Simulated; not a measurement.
Reactions of CH6FGeNSi (`N[Si]1(F)[CH2][GeH2]1`).

Computed with an electronic-structure code on PBE0-D4/def2-TZVP structures; ΔE is electronic, products minus reactants. CCSD(T)/CBS is the MP2 limit (def2-TZVPP, def2-QZVPP) plus CCSD(T) − MP2 in def2-TZVPP, frozen cores. This one scheme is used for every species, atoms too. For atomizations the MP2-based limit and the directly extrapolated one differ by several kJ/mol either way, and by 10 to 25 for some Ge, Se and Sn compounds, so smaller differences from it don't rank the levels. Open shells (•) are unrestricted, without spin–orbit coupling. Spin–orbit coupling would lower the free atoms: a little for C, F, Si; clearly for Ge. Bonds to Ge are less sure, by a few kJ/mol each and by 10 to 20 or more in all where they break to atoms, as the def2 sets lack core-valence functions. Scalar relativity is left out up to krypton. One conformer a species, not always the lowest.

```
                                                  reaction  CCSD/CBS(def2) (kcal/mol)
 `N[Si]1(F)[CH2][GeH2]1` → C• + F• + Ge• + 6 H• + N• + Si•                      901.3
        `N[Si]1(F)[CH2][GeH2]1` → `N[Si@H]1[GeH2][C@@H]1F`                       64.6
         `N[Si]1(F)[CH2][GeH2]1` → `N[C]1(F)[SiH2][GeH2]1`                       85.1
`N[Si]1(F)[CH2][GeH2]1` + H₂ → `F[SiH]1[CH2][GeH2]1` + NH₃                       10.1
            `N[Si]1(F)[CH2][GeH2]1` → `F[SiH]1C[N]1[GeH3]`                       19.8
```

**Question.** Give the CCSD(T)/CBS values in the same order. (An estimate is asked.)

**Answer.** The program gave: 915.9, 64.0, 84.0, 10.9, 20.5 kcal/mol.

Largest T1 diagnostic: 0.013, for `N[C]1(F)[SiH2][GeH2]1`.

Wall-clock times of runs on species here (2 to 11 atoms): PBE0-D4/def2-TZVPP single point (7 runs), 0.05 to 4.7 s each on 2 to 4 threads; PBE0-D4/def2-TZVP relaxation (7 runs), 0.15 to 65 s each on 2 to 4 threads; MP2/def2-QZVPP single point (5 runs), 15 to 37 s each on 4 threads; CCSD(T)/def2-TZVPP single point (7 runs), 0.1 s to 6.6 min each on 2 to 4 threads. They ran on various AMD EPYC and Arm Neoverse processors (where recorded). Some hosts were shared, and the program was a development build.
